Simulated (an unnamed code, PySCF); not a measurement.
Breaking the Ge1–H2 bond in FGeH (SMILES [F][GeH]) (multiplicity 1 held, fragments rigid). Energies count from the point at 1.615 Å.
Geometry at that point (charge 0, multiplicity 1):
```xyz
3

Ge    -0.114    -0.227     0.281
H     -0.985    -1.053    -0.799
F      0.514     0.924    -0.909
```

R- and RO- levels are restricted; in cc, def2 and unpolarised 6-31G sets they are followed outwards from rest.

Cores are frozen in the correlated methods. Filled d and f shells under p-block atoms count as core. Rows in 3-21G carry no dispersion term and start afresh at each structure; the Pople sets are all-electron and without relativity.

Run with the unnamed code (Gaussian orbitals); PySCF for 3-21G rows.

Question: One of these levels gives 6.592 eV for the energy at R = 5.168 Å. Which one is it?
(A) R-wB97X-V/cc-pVTZ
(B) R-B3LYP/cc-pVTZ
(C) R-CCSD(T)/cc-pVTZ
(D) R-HF/3-21G

Answer: D, R-HF/3-21G. The others give 4.374 (R-B3LYP/cc-pVTZ), 5.678 (R-wB97X-V/cc-pVTZ), 2.397 (R-CCSD(T)/cc-pVTZ). This far out on a bond-breaking curve, restricted coupled cluster ends too high or turns over, so the R-CCSD(T) value reflects a failure of the method and is not the bond's true energy.

Doubts at one or more of the structures used: a restricted determinant that unrestricted orbitals would lower (R-HF/3-21G, R-B3LYP/cc-pVTZ, R-wB97X-V/cc-pVTZ, R-CCSD(T)/cc-pVTZ); other coupled-cluster roots lie near (R-CCSD(T)/cc-pVTZ); T1 above 0.05 (R-CCSD(T)/cc-pVTZ).

The unnamed code is a quantum-chemistry and plane-wave program.
